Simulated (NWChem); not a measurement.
```tsv
	SMILES	formula	geometry optimised at
A	[F][Be][OH]	BeHOF	PBE-D3(BJ)/def2-SVP
B	C=C[SiH](Cl)F	C2H4ClFSi	PBE0/def2-SVP
C	C=COB(F)N	C2H5BFNO	PBE0/def2-SVP
D	C[SiH2][AsH2]	CH7AsSi	PBE0/def2-SVP
```

### Question
Rank by dipole moment, lowest first, as NWChem gives it at B3LYP/cc-pVTZ. Flexible species stand in one conformer each, which need not be the lowest.

### Answer
D (1.23 D), A (2.14 D), B (2.45 D), C (3.01 D)
